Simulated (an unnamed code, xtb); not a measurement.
One start, two levels: trichloroethylene (intended: SMILES ClC=C(Cl)Cl), torsions set: Cl1-C2-C3-Cl4 = 90 deg.

```xyz
6

Cl    -1.0072     1.5633    -1.0296
C      0.1897     0.4406    -0.5473
C     -0.0138    -0.4410     0.4276
Cl    -0.6543    -2.0085     0.1801
Cl     0.3648    -0.0514     2.0568
H      1.1207     0.4970    -1.0876
```
Charge 0, spin multiplicity 1.

With GFN2-xTB in xtb the first stationary point (minimum) lies 68.1 kcal/mol below the start; the intended bonds are there; point group Cs.

Question: What does B3LYP (VWN5)-D3(BJ)/def2-TZVP, restricted in the unnamed code give from the same start?

Answer: The same connectivity: the first stationary point (minimum) lies 76.6 kcal/mol below the start; the intended bonds are there; point group Cs.
Bond lengths (Å): Cl1–C2 1.718, C2–C3 1.329, C2–H6 1.079, C3–Cl4 1.717, C3–Cl5 1.730; angles (°): Cl1–C2–C3 124.1, Cl1–C2–H6 115.1, C3–C2–H6 120.8, C2–C3–Cl4 124.3, C2–C3–Cl5 120.1, Cl4–C3–Cl5 115.6. The start, with its C=C bond twisted by 90°, has diradical character, which a restricted closed-shell calculation describes poorly and places too high; both drops are measured from spin-restricted energies there and are not the molecule's barrier to twisting. Bonds are judged by distance (1.2 times the sum of covalent radii, 1.32 for bridging hydrogen, 1.5 where pieces are held stiffly; atoms across a flat four-ring of two O, N, S or halogen bridges, and doubly bridged s-block atoms, are not joined).
